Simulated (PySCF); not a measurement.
# SiGeH3Cl3

The system: SiGeH3Cl3, a small molecule; neutral, singlet. The structure, one conformer, was relaxed in the gas phase by PBE0-D3(BJ)/def2-SVP. No frequency run checks that it is a minimum.

SMILES: Cl[Si](Cl)(Cl)[GeH3]

```csv
atom,x (Å),y (Å),z (Å)
Si1,0.140,0.570,-0.954
Ge2,-0.151,-0.651,1.053
Cl3,-0.499,-0.525,-2.575
Cl4,2.123,1.041,-1.240
Cl5,-0.939,2.322,-0.893
H6,-1.646,-0.958,1.231
H7,0.357,0.201,2.226
H8,0.650,-1.958,0.962
```

Shieldings: GIAO PBE0/pcSseg-2. Shifts are against computed references at the same level: H TMS (σ 31.24 ppm), Si TMS (σ 341.3 ppm). Core levels by delta-SCF with SCAN, pcX-2 on the ionised atom and pcseg-1 elsewhere, spin-free X2C (2p3/2 is the spin-free 2p value less a third of a first-order spin-orbit splitting); from the vacuum level, for chosen atoms.

Task: Give the shieldings and core levels atom by atom.

Result: 
```json
{"atoms": "Si1", "bonded to": "3 Cl + 1 Ge", "σ (ppm)": "302.7", "δ (ppm)": "38.6", "core level (eV)": "2p3/2 109.20"}
{"atoms": "Ge2", "bonded to": "1 Si + 3 H", "σ (ppm)": "1637.9", "δ (ppm)": "-", "core level (eV)": "-"}
{"atoms": "Cl3 Cl4 Cl5", "bonded to": "1 Si", "σ (ppm)": "770.6", "δ (ppm)": "-", "core level (eV)": "2p3/2 206.37"}
{"atoms": "H6 H7 H8", "bonded to": "1 Ge", "σ (ppm)": "27.45", "δ (ppm)": "3.80", "core level (eV)": "-"}
```

Values are those of this one static structure, with the three H of a rotating XH3 group averaged; atoms that internal rotation interchanges would show their mean in an NMR spectrum.

Task: By CAM-B3LYP/def2-SVPD (TDDFT singlets, Tamm-Dancoff triplets, ionisation by delta-SCF), where does absorption start, and what does vertical ionisation take?

Result: The lowest singlet lies at 7.09 eV (f 0.288), the lowest triplet at 6.31 eV; vertical ionisation takes 10.64 eV.

Shieldings and excitations lack spin-orbit coupling, which matters at and next to atoms heavier than Zn.

The 3 runs behind this took 4 min in all, one thread each of Arm Neoverse V1 on a shared host, launched as `OMP_NUM_THREADS=1 python cluster_run.py task.json out`.
